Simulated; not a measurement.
Results of a calculation; reference values are marked as such.
All-electron atom: the neon ion Ne0.5+ in [He] 2s2 2p(up 3, down 2.5) (fractional occupations, a model configuration).

Level of theory: scalar-relativistic Kohn-Sham, PBE, spin-polarised, spherical densities, finite nucleus; Fermi nuclear charge, rms radius 3.0055 fm (a radial shooting solver on a logarithmic mesh with Libxc functionals).

Energy parts (eV):
| part | energy |
|---|---|
| total | -3501.883 |
| kinetic | 3501.423 |
| electron-nucleus | -8373.379 |
| Hartree | 1700.112 |
| exchange-correlation | -330.039 |

Orbitals (lengths in bohr, moments of r in powers of bohr; r(max) is where P^2 peaks; r(90%) holds 90 % of the orbital's charge):
[
 {"orbital": "1s up", "occ.": "1", "eigenvalue (eV)": "-841.5659", "r(max)": "0.1026", "<r^2>": "0.03367", "r(90%)": "0.283"},
 {"orbital": "1s down", "occ.": "1", "eigenvalue (eV)": "-841.1504", "r(max)": "0.1026", "<r^2>": "0.03364", "r(90%)": "0.283"},
 {"orbital": "2s up", "occ.": "1", "eigenvalue (eV)": "-46.0268", "r(max)": "0.6762", "<r^2>": "0.9381", "r(90%)": "1.41"},
 {"orbital": "2s down", "occ.": "1", "eigenvalue (eV)": "-45.0865", "r(max)": "0.6777", "<r^2>": "0.9478", "r(90%)": "1.42"},
 {"orbital": "2p up", "occ.": "3", "eigenvalue (eV)": "-22.7614", "r(max)": "0.6118", "<r^2>": "1.120", "r(90%)": "1.61"},
 {"orbital": "2p down", "occ.": "2.5", "eigenvalue (eV)": "-21.8287", "r(max)": "0.6149", "<r^2>": "1.150", "r(90%)": "1.63"}
]

The highest occupied level is 2p down at -21.829 eV. Spin moment in Bohr magnetons: 0.5. The density falls to 0.001 e/bohr^3 at r = 2.79 bohr.

Run time: the calculation behind this took 0.11 s on one thread (processor not recorded).
